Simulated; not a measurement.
Total energies of CH$_{9}$GaSi$_{2}$ (`[SiH3][CH]([SiH3])[GaH2]`).

```xyz
13

Si    0.408    1.650    0.121
C    -0.473    0.051   -0.275
Si    0.689   -1.159   -1.091
Ga   -1.254   -0.683    1.382
H     0.664    2.447   -1.109
H    -0.394    2.498    1.052
H     1.708    1.361    0.784
H    -1.298    0.265   -0.964
H     1.364   -0.561   -2.277
H     1.737   -1.584   -0.124
H    -0.041   -2.375   -1.545
H    -2.805   -0.896    1.462
H    -0.303   -1.015    2.584
```

Total charge 0; spin multiplicity 1. Correlated methods include outer-core shells of Ga, which these sets cover unevenly. Scalar relativity is left out up to krypton. The geometry is a stationary point of PBE0-D4/def2-TZVP. Basis def2-TZVPP.

RPA on PBE orbitals: Hartree–Fock energy of these orbitals -2544.17041 Eh, correlation -1.20628 Eh (frozen core).

```
             functional  energy without D4 (Eh)  D4 term (kJ/mol)
            LDA (SPW92)             -2541.57564                 –
                 revPBE             -2547.09187             -89.0
                   BLYP             -2547.38986             -72.6
                 r2SCAN             -2547.28082              -8.2
                 B97M-V             -2546.86320                 –
                r2SCANh             -2547.26652              -8.9
HSE06 (plane-wave form)             -2546.79992             -27.6
                  BHLYP             -2547.31990             -47.8
              CAM-B3LYP             -2547.47499             -30.3
                LC-ωPBE             -2546.92333                 –
                ωB97X-V             -2547.09861                 –
                ωB97M-V             -2547.18186                 –
                 B2PLYP             -2546.71862                 –
               PBE-QIDH             -2546.31004                 –
```

**Question.** Give the same for PBE, PBE0, B3LYP, r2SCAN0. (An estimate is asked.)

**Answer.** The calculation gave: 
```
functional  energy without D4 (Eh)  D4 term (kJ/mol)
       PBE             -2546.70145             -34.1
      PBE0             -2546.81734             -29.2
     B3LYP             -2547.47574             -55.4
   r2SCAN0             -2547.24665              -9.9
```

B3LYP takes the VWN-RPA correlation (the form of Gaussian; ORCA's B3LYP/G). HSE06 is the plane-wave form, built on full-range PBE exchange. The double hybrids freeze the cores in their second-order part.

LC-ωPBE has ω = 0.4 bohr⁻¹.

Wall times of runs on this molecule (13 atoms): LC-wPBE/def2-TZVPP single point, 4.2 s; PBE0-D4/def2-TZVPP single point, 5.5 s; wB97X-V/def2-TZVPP single point, 13 s; wB97M-V/def2-TZVPP single point, 19 s; PBE0-D4/def2-TZVP relaxation, 2.4 min; PBE0-D4/def2-TZVP vibrational analysis, 3.9 min. They ran on 4 threads of Arm Neoverse V2. The hosts were shared, so the times are rough. The program was a development build.
